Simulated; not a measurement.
The fluorine ion F8+, 1 electrons, occupied as 1s1 (the NIST ground configuration). Calculated with a radial shooting solver on a logarithmic mesh with Libxc functionals: scalar-relativistic Kohn-Sham, PBE, spin-polarised, spherical densities, finite nucleus; open shells are filled with parallel spins first; Fermi nuclear charge, rms radius 2.8976 fm.

Radial electron density D(r) = 4 pi r^2 rho(r):

```
   r/bohr * D(r) (the largest magnitude, 4.85, reaches the edge; | marks zero)
  0.01099 |  *
  0.01279 |   *
  0.01489 |     *
  0.01733 |      *
  0.02018 |        *
  0.02349 |           *
  0.02735 |              *
  0.03184 |                  *
  0.03706 |                      *
   0.0428 |                           *
  0.04983 |                                 *
  0.05801 |                                      *
  0.06753 |                                            *
  0.07862 |                                                 *
  0.09153 |                                                    *
   0.1066 |                                                      *
    0.124 |                                                     *
   0.1444 |                                                  *
   0.1681 |                                            *
   0.1957 |                                    *
   0.2278 |                           *
   0.2631 |                   *
   0.3063 |            *
   0.3566 |      *
   0.4151 |  *
   0.4833 |*
   0.5626 *
    0.655 *
```

D(r) has 1 maximum, at r = 0.111 bohr.

Time and hardware: the calculation behind this took 0.05 s of wall time on one thread of Arm Neoverse N1. The host was shared with other jobs.
